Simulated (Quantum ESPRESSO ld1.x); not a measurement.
Results of a calculation; reference values are marked as such.
The radon ion Rn18+, 68 electrons, occupied as [Xe] 4f14. Level of theory: scalar-relativistic Kohn-Sham, revPBE, spin-unpolarised, spherical densities, point nucleus (ld1.x of Quantum ESPRESSO 7.5).

Unscreened Slater integrals over Kohn-Sham orbitals (cm^-1). Empty in this configuration: 5d.

integral,value
"F0(5p,5p)",245930
"F2(5p,5p)",133630
"F0(5p,5s)",256550
"G1(5p,5s)",172770
"F0(5p,4f)",300020
"F2(5p,4f)",97881
"G2(5p,4f)",32214
"G4(5p,4f)",29284
"F0(5p,4d)",300660
"F2(5p,4d)",97902
"G1(5p,4d)",27504
"G3(5p,4d)",27870
"F0(5p,5d)",231720
"F2(5p,5d)",123160
"G1(5p,5d)",154040
"G3(5p,5d)",98195
"F0(5s,5s)",269430
"F0(5s,4f)",322930
"G3(5s,4f)",39780
"F0(5s,4d)",323720
"G2(5s,4d)",37063
"F0(5s,5d)",239980
"G2(5s,5d)",111480
"F0(4f,4f)",499810
"F2(4f,4f)",255850
"F4(4f,4f)",164720
"F6(4f,4f)",119790
"F0(4f,4d)",495980
"F2(4f,4d)",246910
"F4(4f,4d)",160050
"G1(4f,4d)",274770
"G3(4f,4d)",181170
"G5(4f,4d)",130620
"F0(4f,5d)",274780
"F2(4f,5d)",80946
"F4(4f,5d)",40815
"G1(4f,5d)",24561
"G3(4f,5d)",25721
"G5(4f,5d)",21474
"F0(4d,4d)",498390
"F2(4d,4d)",254230
"F4(4d,4d)",171400
"F0(4d,5d)",275280
"F2(4d,5d)",80621
"F4(4d,5d)",39681
"G0(4d,5d)",19607
"G2(4d,5d)",24398
"G4(4d,5d)",20769
"F0(5d,5d)",220310
"F2(5d,5d)",118110
"F4(5d,5d)",81543

Run time: the run behind this took 0.77 s of wall time on one thread (processor not recorded).
